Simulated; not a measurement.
All-electron atom: Se14+ in [Ne] 3s1.5 3p6 3d2 4f0.5 (fractional occupations, a model configuration).

Calculated with a radial shooting solver on a logarithmic mesh with Libxc functionals: scalar-relativistic Kohn-Sham, BP86, spin-polarised, spherical densities, finite nucleus; open shells are filled with parallel spins first; Fermi nuclear charge, rms radius 4.14 fm.

Energy parts (hartree):
| part | energy |
|---|---|
| total | -2330.09731 |
| kinetic | 2380.37548 |
| electron-nucleus | -5274.50736 |
| Hartree | 637.26076 |
| exchange-correlation | -73.22619 |

Orbitals (lengths in bohr, moments of r in powers of bohr; <r^-3> diverges for s and p1/2):
\begin{tabular}{lrrrrr}
orbital & occ. & eigenvalue (hartree) & <r^2> & <1/r> & <r^-3> \\ \hline
1s up & 1 & -476.9003 & 0.002617 & 34.56 & - \\
1s down & 1 & -476.8801 & 0.002617 & 34.56 & - \\
2s up & 1 & -76.39972 & 0.04485 & 7.659 & - \\
2s down & 1 & -76.25964 & 0.04475 & 7.668 & - \\
2p up & 3 & -69.31849 & 0.03550 & 7.493 & 1232 \\
2p down & 3 & -69.20963 & 0.03539 & 7.501 & 1235 \\
3s up & 1 & -22.61682 & 0.3080 & 2.779 & - \\
3s down & 0.5 & -22.37410 & 0.3095 & 2.769 & - \\
3p up & 3 & -20.35416 & 0.3074 & 2.673 & 232.6 \\
3p down & 3 & -20.11078 & 0.3092 & 2.663 & 230.5 \\
3d up & 2 & -16.87053 & 0.2706 & 2.503 & 31.74 \\
3d down & 0 & -16.61170 & 0.2729 & 2.497 & 31.63 \\
4s up & 0 & -10.13800 & 1.310 & 1.313 & - \\
4s down & 0 & -10.00548 & 1.324 & 1.305 & - \\
4p up & 0 & -9.31472 & 1.392 & 1.258 & 68.56 \\
4p down & 0 & -9.18590 & 1.408 & 1.250 & 67.65 \\
4f up & 0.5 & -7.00046 & 1.339 & 1.052 & 1.930 \\
4f down & 0 & -6.86908 & 1.373 & 1.040 & 1.864 \\
\end{tabular}

The highest occupied level is 4f up at -190.49 eV. The configuration is held as typed, so some empty levels lie below it. The spin density at the nucleus is 179.5 e/bohr^3 (1s 0.9, 2s -4.5, 3s 183.1).

Time and hardware: the run behind this took 0.17 s of wall time on one thread (processor not recorded).
